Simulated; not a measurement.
The numbers below are computed, except where a source is named.
At3+, 82 electrons, occupied as [Xe] 4f14 5d10 6s1.75 6p2 7p0.25 (fractional occupations, a model configuration). Level of theory: Dirac Kohn-Sham, BLYP, spin-unpolarised, spherical densities, finite nucleus; open shells fill j = l - 1/2 first; Fermi nuclear charge, rms radius 5.5391 fm (a radial shooting solver on a logarithmic mesh with Libxc functionals).

Radial electron density D(r) = 4 pi r^2 rho(r):

r (bohr),D(r) (e/bohr)
0.00343,69.80
0.004724,92.63
0.006505,113.5
0.008958,125.7
0.01234,124.4
0.01699,114.5
0.0234,114.3
0.03222,137.1
0.04437,160.4
0.0611,147.8
0.08415,128.4
0.1159,148.6
0.1596,137.7
0.2198,91.38
0.3026,102.6
0.4168,86.45
0.574,41.39
0.7904,28.98
1.089,18.71
1.499,8.255
2.064,3.259
2.843,0.8535
3.915,0.1649
5.391,0.05909
7.425,0.008904
10.22,0.0002286

D(r) has 4 maxima, at r = 0.0102, 0.0469, 0.131, 0.333 bohr, and minima at 0.0203, 0.0835, 0.236 bohr, inside which lie 2.05, 10.99, 30.08 electrons.

Timing: the run behind this needed 0.18 s of wall time on one thread (processor not recorded).
